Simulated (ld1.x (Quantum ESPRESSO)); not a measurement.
thallium (Tl): RRKJ pseudisation with PBE, fully relativistic reference atom.

Tl (Z = 81), norm-conserving RRKJ (Kleinman–Bylander form), made with ld1.x (Quantum ESPRESSO) 7.5 (PBE, fully relativistic). Core [Kr] 4d10 4f14 5s2, reference 5p6 5d10 6s2 6p1. Waves: 6s (bound): rc 1.55 bohr; 5p (bound): rc 1.80 bohr; 5d (bound): rc 1.85 bohr. Local part: all-electron potential smoothed inside 1.30 bohr (lloc = -2). Core correction: a·sin(br)/r model core, default radius (core density twice the valence density).

Open shells are filled in proportion to 2j + 1 (rel_dist='average').

Occupied shells without a wave of their own: 6p. They enter only through the test configuration that unscreens the potential, and ld1.x also counts them in the model core charge.

All-electron outer shells of the reference configuration (PBE, scalar-relativistic, ld1.x):

```
shell  level (eV)  outermost node (bohr)  outermost maximum (bohr)
   5s     -131.00                   0.46                      0.80
   4f     -114.03                      –                      0.36
   5p      -76.10                   0.50                      0.91
   5d      -15.49                   0.53                      1.11
   6s       -9.55                   1.04                      2.08
   6p       -2.37                   1.23                      2.91
```

(1) Does this generation succeed?

## Answers

(1) No. ld1.x (Quantum ESPRESSO) 7.5 stopped with "compute_chi: n is too large": the Bessel-function wave could not be built (negative determinant in compute_phi), and the routine for χ then failed on it.

The calculation behind this lasted 0.17 s of wall time on one thread (processor not recorded).
